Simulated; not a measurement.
Nudged elastic band run: F₅H₂OTa

Input:

```yaml
crystal:
  periodic: [false, false, false]
  atoms:
    - { symbol: Ta, position_ang: [-0.143788, -0.545693, 0.169038] }
    - { symbol: O, position_ang: [2.110819, -0.134461, 0.270333] }
    - { symbol: H, position_ang: [2.373069, 0.773632, 0.518934] }
    - { symbol: F, position_ang: [-0.063882, -0.182053, 2.043052] }
    - { symbol: F, position_ang: [0.152661, -0.840771, -1.682864] }
    - { symbol: F, position_ang: [0.000234, 1.325431, -0.135354] }
    - { symbol: F, position_ang: [-1.983479, -0.874382, 0.130342] }
    - { symbol: F, position_ang: [0.625605, -2.245929, 0.533721] }
    - { symbol: H, position_ang: [2.638559, -0.761574, 0.802397] }
basis:
  gaussian: { orbitals: def2-SVP }
hamiltonian:
  xc: pbe
  dispersion: d4
neb:
  order_check: false
  images: 7
  f_tol: 0.05
  max_iterations: 60
  final_atoms:
    - { symbol: Ta, position_ang: [-0.14951003, -0.49880296, 0.15747283] }
    - { symbol: O, position_ang: [2.11335802, -0.01343282, 0.24580033] }
    - { symbol: H, position_ang: [2.31954795, 0.51243868, 1.04546929] }
    - { symbol: F, position_ang: [0.06513282, 0.01607132, 1.98522663] }
    - { symbol: F, position_ang: [0.29864262, -0.88016592, -1.64338773] }
    - { symbol: F, position_ang: [-0.20959156, 1.34587079, -0.27182391] }
    - { symbol: F, position_ang: [-1.96612867, -0.93718344, 0.16030159] }
    - { symbol: F, position_ang: [0.62191043, -2.182913, 0.62525183] }
    - { symbol: H, position_ang: [2.61643642, -0.84768265, 0.34528814] }
  initial_path:
    images:
      - { positions_ang: [[-0.143788, -0.545693, 0.169038], [2.110819, -0.134461, 0.270333], [2.373069, 0.773632, 0.518934], [-0.063882, -0.182053, 2.043052], [0.152661, -0.840771, -1.682864], [0.000234, 1.325431, -0.135354], [-1.983479, -0.874382, 0.130342], [0.625605, -2.245929, 0.533721], [2.638559, -0.761574, 0.802397]] }
      - { positions_ang: [[-0.10939674, -0.41831121, 0.11919819], [2.17400642, -0.10303288, 0.19133], [2.45763352, 0.46510686, 0.58619324], [-0.04686851, -0.10108438, 2.0051455], [0.11034127, -0.68411654, -1.75016512], [-0.24767196, 1.39828216, -0.14603779], [-1.72533086, -1.08366011, 0.1302448], [0.65037587, -2.1113327, 0.71338168], [2.446709, -0.8476512, 0.80030851]] }
      - { positions_ang: [[-0.07500549, -0.29092941, 0.06935838], [2.23719383, -0.07160477, 0.11232699], [2.54219803, 0.15658172, 0.65345247], [-0.02985502, -0.02011575, 1.967239], [0.06802155, -0.52746207, -1.81746624], [-0.49557792, 1.47113332, -0.15672158], [-1.46718272, -1.29293823, 0.1301476], [0.67514673, -1.97673641, 0.89304237], [2.254859, -0.9337284, 0.79822002]] }
      - { positions_ang: [[-0.04061423, -0.16354762, 0.01951856], [2.30038125, -0.04017665, 0.03332399], [2.62676255, -0.15194342, 0.72071171], [-0.01284153, 0.06085287, 1.92933249], [0.02570182, -0.37080761, -1.88476737], [-0.74348388, 1.54398448, -0.16740537], [-1.20903458, -1.50221634, 0.1300504], [0.6999176, -1.84214011, 1.07270305], [2.06300901, -1.01980559, 0.79613153]] }
      - { positions_ang: [[-0.00622298, -0.03616583, -0.03032125], [2.36356867, -0.00874854, -0.04567902], [2.71132706, -0.46046856, 0.78797095], [0.00417195, 0.1418215, 1.89142599], [-0.01661791, -0.21415315, -1.95206849], [-0.99138984, 1.61683564, -0.17808915], [-0.95088644, -1.71149445, 0.12995319], [0.72468847, -1.70754382, 1.25236373], [1.87115901, -1.10588279, 0.79404304]] }
      - { positions_ang: [[-0.04204474, -0.15182511, 0.01662727], [2.30101601, -0.00991961, 0.02719082], [2.61338228, -0.21724175, 0.85234553], [0.01941217, 0.11038395, 1.91487615], [0.06219723, -0.38065634, -1.8748983], [-0.79594027, 1.54909443, -0.20152284], [-1.204697, -1.5179167, 0.13754029], [0.69899396, -1.82638611, 1.09558575], [2.05747836, -1.04133275, 0.68185432]] }
      - { positions_ang: [[-0.0778665, -0.26748439, 0.06357579], [2.23846335, -0.01109068, 0.10006066], [2.5154375, 0.02598506, 0.91672012], [0.03465239, 0.07894641, 1.93832631], [0.14101236, -0.54715954, -1.79772811], [-0.6004907, 1.48135322, -0.22495653], [-1.45850755, -1.32433895, 0.14512739], [0.67329945, -1.94522841, 0.93880778], [2.24379771, -0.97678272, 0.56966559]] }
      - { positions_ang: [[-0.11368826, -0.38314368, 0.11052431], [2.17591068, -0.01226175, 0.17293049], [2.41749273, 0.26921187, 0.98109471], [0.04989261, 0.04750886, 1.96177647], [0.21982749, -0.71366273, -1.72055792], [-0.40504113, 1.41361201, -0.24839022], [-1.71231811, -1.13076119, 0.15271449], [0.64760494, -2.0640707, 0.7820298], [2.43011707, -0.91223268, 0.45747686]] }
      - { positions_ang: [[-0.14951003, -0.49880296, 0.15747283], [2.11335802, -0.01343282, 0.24580033], [2.31954795, 0.51243868, 1.04546929], [0.06513282, 0.01607132, 1.98522663], [0.29864262, -0.88016592, -1.64338773], [-0.20959156, 1.34587079, -0.27182391], [-1.96612867, -0.93718344, 0.16030159], [0.62191043, -2.182913, 0.62525183], [2.61643642, -0.84768265, 0.34528814]] }
```

Launched with:

```bash
$ dft run input.yaml --threads 4 --pin off --max-ram 5120MiB --backend cpu --events-out ev --progress --plain --runs-dir out
```

Output, in part (warnings, iteration lines, the closing report on the highest movable image, with atoms numbered from 0):

```
NEB end point (image 0): max|allowed force component| = 2.097e-2 eV/Å (the criterion of neb.relax_end_points is 1.000e-2)
NEB end point (image 8): max|allowed force component| = 1.012e-2 eV/Å (the criterion of neb.relax_end_points is 1.000e-2)
NEB iter   1: max|band force component| = 4.204e1 eV/Å  barrier→ = 8.0276 eV  barrier← = 8.0131 eV  Δτ_max = 0.2000 Å  (275 SCF iters)
NEB iter   2: max|band force component| = 3.778e0 eV/Å  barrier→ = 3.0611 eV  barrier← = 3.0465 eV  Δτ_max = 0.1981 Å  (258 SCF iters)
NEB iter   3: max|band force component| = 2.353e0 eV/Å  barrier→ = 1.9271 eV  barrier← = 1.9126 eV  Δτ_max = 0.1953 Å  (245 SCF iters)
NEB iter   4: max|band force component| = 8.791e-1 eV/Å  barrier→ = 1.4189 eV  barrier← = 1.4044 eV  Δτ_max = 0.1952 Å  (247 SCF iters)
NEB iter   5: max|band force component| = 1.035e0 eV/Å  barrier→ = 1.2290 eV  barrier← = 1.2145 eV  Δτ_max = 0.2000 Å  (235 SCF iters)
NEB iter   6: max|band force component| = 2.499e0 eV/Å  barrier→ = 1.0793 eV  barrier← = 1.0648 eV  Δτ_max = 0.1008 Å  (229 SCF iters)
NEB iter   7: max|band force component| = 1.199e0 eV/Å  barrier→ = 0.9876 eV  barrier← = 0.9731 eV  Δτ_max = 0.1957 Å  (225 SCF iters)
NEB iter   8: max|band force component| = 7.136e-1 eV/Å  barrier→ = 0.9340 eV  barrier← = 0.9195 eV  Δτ_max = 0.2000 Å  (226 SCF iters)
NEB iter   9: max|band force component| = 6.270e-1 eV/Å  barrier→ = 1.1332 eV  barrier← = 1.1186 eV  Δτ_max = 0.1424 Å  (233 SCF iters)
NEB iter  10: max|band force component| = 6.142e-1 eV/Å  barrier→ = 1.0157 eV  barrier← = 1.0011 eV  Δτ_max = 0.0706 Å  (230 SCF iters)
NEB iter  11: max|band force component| = 1.290e0 eV/Å  barrier→ = 0.9879 eV  barrier← = 0.9734 eV  Δτ_max = 0.0342 Å  (215 SCF iters)
NEB iter  12: max|band force component| = 1.578e0 eV/Å  barrier→ = 0.9403 eV  barrier← = 0.9258 eV  Δτ_max = 0.0696 Å  (212 SCF iters)
NEB iter  13: max|band force component| = 1.947e0 eV/Å  barrier→ = 0.8166 eV  barrier← = 0.8020 eV  Δτ_max = 0.1424 Å  (208 SCF iters)
NEB iter  14: max|band force component| = 1.224e0 eV/Å  barrier→ = 0.4989 eV  barrier← = 0.4844 eV  Δτ_max = 0.1087 Å  (219 SCF iters)
NEB iter  15: max|band force component| = 2.695e0 eV/Å  barrier→ = 0.3827 eV  barrier← = 0.3681 eV  Δτ_max = 0.0546 Å  (211 SCF iters)
NEB iter  16: max|band force component| = 8.830e-1 eV/Å  barrier→ = 0.2177 eV  barrier← = 0.2032 eV  Δτ_max = 0.1096 Å  (215 SCF iters)
NEB iter  17: max|band force component| = 7.086e-1 eV/Å  barrier→ = 0.1351 eV  barrier← = 0.1206 eV  Δτ_max = 0.1099 Å  (221 SCF iters)
NEB iter  18: max|band force component| = 6.344e-1 eV/Å  barrier→ = 0.0661 eV  barrier← = 0.0516 eV  Δτ_max = 0.1959 Å  (213 SCF iters)
NEB iter  19: max|band force component| = 1.890e-1 eV/Å  barrier→ = 0.0223 eV  barrier← = 0.0078 eV  CI = image 4  Δτ_max = 0.1474 Å  (222 SCF iters)
NEB iter  20: max|band force component| = 1.158e0 eV/Å  barrier→ = 0.0521 eV  barrier← = 0.0376 eV  CI = image 4  Δτ_max = 0.0758 Å  (207 SCF iters)
NEB iter  21: max|band force component| = 8.238e-1 eV/Å  barrier→ = 0.0328 eV  barrier← = 0.0183 eV  CI = image 4  Δτ_max = 0.1091 Å  (202 SCF iters)
NEB iter  22: max|band force component| = 5.917e-1 eV/Å  barrier→ = 0.0125 eV  barrier← = -0.0020 eV  CI = image 7  Δτ_max = 0.1520 Å  (207 SCF iters)
NEB iter  23: max|band force component| = 3.068e-1 eV/Å  barrier→ = 0.0137 eV  barrier← = -0.0008 eV  CI = image 7  Δτ_max = 0.1372 Å  (212 SCF iters)
NEB iter  24: max|band force component| = 6.555e-2 eV/Å  barrier→ = 0.0142 eV  barrier← = -0.0003 eV  CI = image 7  Δτ_max = 0.0298 Å  (204 SCF iters)
NEB iter  25: max|band force component| = 3.216e-2 eV/Å  barrier→ = 0.0144 eV  barrier← = -0.0001 eV  CI = image 7  Δτ_max = 0.0000 Å  (424 SCF iters)
Total energy: -17200.10771968 eV, -632.0923000465 hartree
Atom 0 at    -0.150323    -0.501553     0.161936 Å, force     0.004286    -0.004192     0.007616 eV/Å
Atom 1 at     2.111816    -0.011108     0.237239 Å, force     0.001156     0.001171     0.003928 eV/Å
Atom 2 at     2.325669     0.525796     1.027274 Å, force     0.000271    -0.000265    -0.005249 eV/Å
Atom 3 at     0.074456    -0.010569     1.994877 Å, force    -0.005632     0.002894    -0.001100 eV/Å
Atom 4 at     0.278462    -0.861049    -1.648248 Å, force    -0.002103    -0.004203    -0.003933 eV/Å
Atom 5 at    -0.213329     1.348033    -0.244446 Å, force     0.004256     0.000525     0.003922 eV/Å
Atom 6 at    -1.966021    -0.943750     0.175035 Å, force     0.000336     0.000528    -0.000411 eV/Å
Atom 7 at     0.633061    -2.187589     0.602834 Å, force     0.000539     0.001478    -0.005295 eV/Å
Atom 8 at     2.616007    -0.844013     0.343097 Å, force    -0.003109     0.002063     0.000523 eV/Å
Dipole moment:     0.750116     0.042148     0.271413 e Å
```

The run converged. The highest image is an end point: on this band no image between the ends rises above it. A vibrational analysis next to that end finds imaginary modes (63i cm⁻¹), so it isn't a minimum.

Final band:

```json
{"image": "0", "path coordinate (Å)": "0.00", "energy (eV)": "0.000"}
{"image": "1", "path coordinate (Å)": "0.12", "energy (eV)": "0.001"}
{"image": "2", "path coordinate (Å)": "0.25", "energy (eV)": "0.003"}
{"image": "3", "path coordinate (Å)": "0.37", "energy (eV)": "0.006"}
{"image": "4", "path coordinate (Å)": "0.49", "energy (eV)": "0.009"}
{"image": "5", "path coordinate (Å)": "0.61", "energy (eV)": "0.011"}
{"image": "6", "path coordinate (Å)": "0.74", "energy (eV)": "0.013"}
{"image": "7", "path coordinate (Å)": "0.86", "energy (eV)": "0.014"}
{"image": "8", "path coordinate (Å)": "0.89", "energy (eV)": "0.015"}
```

Time of the run: 4.9 min on 4 threads of Arm Neoverse V1, on a shared host, peak memory 0.18 GiB.
